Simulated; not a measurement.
Reaction (ligand exchange at the Si–S bond): `B[Si](C)(F)S` + NH₃ → `B[Si](C)(N)F` + H₂S

Computed with an electronic-structure code on PBE0-D4/def2-TZVP structures; ΔE is electronic, products minus reactants. CCSD(T)/CBS is the MP2 limit (def2-TZVPP, def2-QZVPP) plus CCSD(T) − MP2 in def2-TZVPP, frozen cores. This one scheme is used for every species. DFT in def2-TZVPP. B3LYP here is the variant with VWN-RPA as its local correlation; programs differ in this. One conformer a species, not always the lowest. Close contacts that the SMILES don't draw, and that count in the energies: S···B 2.10 Å in `B[Si](C)(F)S`.

```json
{"level": "PBE-D4", "ΔE (kJ/mol)": "45.8", "difference from CCSD(T)/CBS": "36.3"}
{"level": "r2SCAN-D4", "ΔE (kJ/mol)": "29.6", "difference from CCSD(T)/CBS": "20.1"}
{"level": "B3LYP-D4", "ΔE (kJ/mol)": "8.5", "difference from CCSD(T)/CBS": "-1.0"}
{"level": "ωB97X-V", "ΔE (kJ/mol)": "6.7", "difference from CCSD(T)/CBS": "-2.8"}
{"level": "ωB97M-V", "ΔE (kJ/mol)": "14.6", "difference from CCSD(T)/CBS": "5.1"}
{"level": "B2PLYP", "ΔE (kJ/mol)": "6.2", "difference from CCSD(T)/CBS": "-3.3"}
{"level": "B3LYP", "ΔE (kJ/mol)": "3.8", "difference from CCSD(T)/CBS": "-5.7"}
{"level": "HF/def2-TZVPP", "ΔE (kJ/mol)": "-54.4", "difference from CCSD(T)/CBS": "-63.9"}
{"level": "MP2/def2-TZVPP", "ΔE (kJ/mol)": "18.7", "difference from CCSD(T)/CBS": "9.2"}
{"level": "SCS-MP2/def2-TZVPP", "ΔE (kJ/mol)": "2.9", "difference from CCSD(T)/CBS": "-6.6"}
{"level": "CCSD/def2-TZVPP", "ΔE (kJ/mol)": "-3.8", "difference from CCSD(T)/CBS": "-13.3"}
{"level": "CCSD(T)/def2-TZVPP", "ΔE (kJ/mol)": "8.0", "difference from CCSD(T)/CBS": "-1.5"}
{"level": "HF/def2-QZVPP", "ΔE (kJ/mol)": "-55.7", "difference from CCSD(T)/CBS": "-65.2"}
{"level": "MP2/def2-QZVPP", "ΔE (kJ/mol)": "19.0", "difference from CCSD(T)/CBS": "9.5"}
{"level": "HF/CBS(def2)", "ΔE (kJ/mol)": "-55.9", "difference from CCSD(T)/CBS": "-65.4"}
{"level": "CCSD/CBS(def2)", "ΔE (kJ/mol)": "-2.4", "difference from CCSD(T)/CBS": "-11.9"}
{"level": "CCSD(T)/CBS", "ΔE (kJ/mol)": "9.5", "difference from CCSD(T)/CBS": "0"}
```

Largest T1 diagnostic among the species: 0.012.

In def2-TZVPP, CCSD(T) changes the Hartree–Fock value by +62.5 kJ/mol (the triples alone add +11.9 kJ/mol) and MP2 changes it by +73.1 kJ/mol. The D4 term adds +4.8 kJ/mol with B3LYP and +2.4 kJ/mol with PBE0; it sums over pairs of atoms, weighted by their polarisabilities, and B3LYP, whose exchange is more repulsive, gets the larger term. From PBE to PBE0 (25 % exact exchange), in def2-TZVPP and without D4, ΔE moves by −12.9 kJ/mol.

CCSD(T)/CBS has its own doubt, a few kJ/mol and more with outer-core shells, so smaller differences from it don't rank the levels.

Wall-clock times of runs on species here (3 to 12 atoms): B97M-V/def2-TZVPP single point (2 runs), 0.55 to 1.2 s each on 2 threads; PBE-D4/def2-TZVPP single point (4 runs), 0.2 to 2.8 s each on 2 to 4 threads; r2SCAN-D4/def2-TZVPP single point (4 runs), 0.45 to 5.5 s each on 2 to 4 threads; wB97M-V/def2-TZVPP single point (4 runs), 0.7 to 13 s each on 2 to 4 threads; PBE0-D4/def2-TZVP relaxation (4 runs), 0.6 to 36 s each on 2 to 4 threads; CCSD(T)/def2-TZVPP single point (4 runs), 0.3 s to 3.2 min each on 2 to 4 threads. They ran on AMD EPYC 7R13 or Arm Neoverse V1 (where recorded). Some hosts were shared, so the times are rough. The program was a development build.
